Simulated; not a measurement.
`N[SiH](N)[SiH3]` + CH₃OH → `CO[SiH](N)[SiH3]` + NH₃  (ligand exchange at the Si–N bond)

Program: an electronic-structure code. Geometries: PBE0-D4/def2-TZVP. ΔE: electronic, gas phase. CCSD(T)/CBS is the MP2 limit (def2-TZVPP, def2-QZVPP) plus CCSD(T) − MP2 in def2-TZVPP, frozen cores. This one scheme is used for every species. DFT in def2-TZVPP. One conformer a species, not always the lowest.

`N[SiH](N)[SiH3]`:

```xyz
12

N     1.340    0.681    1.189
Si   -0.033   -0.171    0.610
N    -1.389    0.869    0.745
Si    0.031   -0.818   -1.651
H     2.094    0.180    1.629
H     1.662    1.520    0.736
H    -0.045   -1.404    1.458
H    -2.203    0.740    0.168
H    -1.619    1.299    1.627
H     1.021   -1.912   -1.854
H     0.432    0.326   -2.519
H    -1.292   -1.308   -2.139
```

CH₃OH:

```xyz
6

C    -0.151   -0.085   -0.311
O     0.697   -0.238    0.804
H     0.002   -0.955   -0.951
H     0.084    0.813   -0.895
H    -1.211   -0.053   -0.029
H     0.580    0.518    1.382
```

`CO[SiH](N)[SiH3]`:

Z-matrix (Å, degrees):
```
C
O 1 1.406
H 1 1.098 2 111.7
H 1 1.091 2 108.5 3 119.1
H 1 1.096 2 111.5 3 -121.5
Si 2 1.650 1 123.0 3 56.8
Si 6 2.351 2 110.6 1 -55.6
N 6 1.710 2 116.5 1 64.5
H 6 1.482 2 102.8 1 -177.5
H 7 1.489 6 112.1 2 -33.7
H 7 1.493 6 110.4 2 86.4
H 7 1.488 6 110.4 2 -154.7
H 8 1.005 6 122.5 2 -87.6
H 8 1.007 6 122.6 2 71.8
```

NH₃:

```xyz
4

N     0.179   -0.073    0.205
H     0.038   -0.826   -0.457
H    -0.731    0.173    0.573
H     0.514    0.726   -0.320
```

```json
{"level": "ωB97X-V", "ΔE (eV)": "-0.52"}
{"level": "ωB97M-V", "ΔE (eV)": "-0.52"}
{"level": "PBE0", "ΔE (eV)": "-0.45"}
{"level": "CCSD/def2-TZVPP", "ΔE (eV)": "-0.52"}
```

What does CCSD(T)/CBS give? (An estimate is asked.)

Computed: -0.51 eV. The listed levels differ from it by -0.01, -0.01, 0.06, -0.01 eV.

Largest T1 diagnostic among the species: 0.012.

In def2-TZVPP, CCSD(T) changes the Hartree–Fock value by −0.03 eV (the triples alone add −0.01 eV) and MP2 changes it by −0.04 eV. The D4 term adds −0.05 eV with B3LYP and −0.03 eV with PBE0; it sums over pairs of atoms, weighted by their polarisabilities, and B3LYP, whose exchange is more repulsive, gets the larger term.

B3LYP here is the variant with VWN-RPA as its local correlation; programs differ in this.

CCSD(T)/CBS has its own doubt, a few kJ/mol and more with outer-core shells, so smaller differences from it don't rank the levels.

Wall times of runs on species here (4 to 14 atoms): PBE0-D4/def2-TZVPP single point (4 runs), 0.46 to 5.5 s each on 2 to 4 threads, plus one NVIDIA H100 GPU for one of the runs; wB97M-V/def2-TZVPP single point (4 runs), 1.9 to 14 s each on 2 to 4 threads, plus one NVIDIA H100 GPU for one of the runs; MP2/def2-QZVPP single point (2 runs), 5.5 to 22 s each on 2 to 4 threads, plus one NVIDIA H100 GPU for one of the runs; CCSD(T)/def2-QZVPP single point (2 runs), 10 to 87 s each on 2 threads. The processor was AMD EPYC 7R13 (where recorded). Some hosts and some GPUs were shared with other jobs. The program was a development build.
